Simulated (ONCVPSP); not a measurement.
## Pseudopotential generation for I: ONCV, PBE, scalar-relativistic.

```
Element                 : iodine (I)
Generator               : ONCVPSP 4.0.1
Type                    : optimised norm-conserving Vanderbilt (ONCV)
Functional              : PBE
Relativity              : scalar-relativistic
Frozen core             : [Kr]
Valence charge          : 17
Reference configuration : 4d10 5s2 5p4 (charge +1)
Partial waves           : 5s: rc 1.40 bohr, ncon 5, nbas 9, qcut 4 1/bohr, 2 projectors, debl 2.7 Ha; 5p: rc 1.85 bohr, ncon 4, nbas 9, qcut 5.1 1/bohr, 2 projectors, debl 1.4 Ha; 4d: rc 0.85 bohr, ncon 4, nbas 8, qcut 9.9 1/bohr, 2 projectors, debl 0.9 Ha
Local potential         : polynomial inside 0.70 bohr (lpopt 5, dvloc0 1 Ha)
Core correction         : Teter function, fcfact 4.5, rcfact 1.45
```

All-electron outer shells of the reference configuration (PBE, scalar-relativistic, ld1.x):

```json
{"shell": "4s", "level (eV)": "-190.16", "outermost node (bohr)": "0.37", "outermost maximum (bohr)": "0.68"}
{"shell": "4p", "level (eV)": "-137.13", "outermost node (bohr)": "0.37", "outermost maximum (bohr)": "0.72"}
{"shell": "4d", "level (eV)": "-59.81", "outermost node (bohr)": "0.35", "outermost maximum (bohr)": "0.78"}
{"shell": "5s", "level (eV)": "-26.25", "outermost node (bohr)": "0.88", "outermost maximum (bohr)": "1.70"}
{"shell": "5p", "level (eV)": "-15.35", "outermost node (bohr)": "0.96", "outermost maximum (bohr)": "1.97"}
```

Task: Does this generation succeed?

Result: No. ONCVPSP 4.0.1 stopped with "optimize: ERROR ps0norm > uunorm, code will stop": the continuity conditions at rc already need more norm inside rc than the all-electron wave has, so norm conservation cannot be met. It happened in the s channel.

Time and hardware: the ONCVPSP run behind this lasted 0.78 s of wall time on one thread (processor not recorded).
